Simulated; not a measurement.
FZn, charge +1, singlet, at a GFN2-xTB geometry (such geometries of metal compounds can be far from the true shape).

Here is a job for the program.
Input:
```yaml
crystal:
  periodic: [false, false, false]
  atoms:
    - {symbol: Zn, position_ang: [-0.00000000, -0.00000000, -0.40044249]}
    - {symbol: F, position_ang: [0.00000000, 0.00000000, 1.33480831]}
basis:
  gaussian:
    orbitals: cc-pVDZ
hamiltonian:
  xc: pbe
total_charge: 1
```

### Question
What total energy does PBE/cc-pVDZ run with an electronic-structure code give?

### Answer
-1878.5670 Eh

### Question
What number of basis functions does PBE/cc-pVDZ give?

### Answer
57
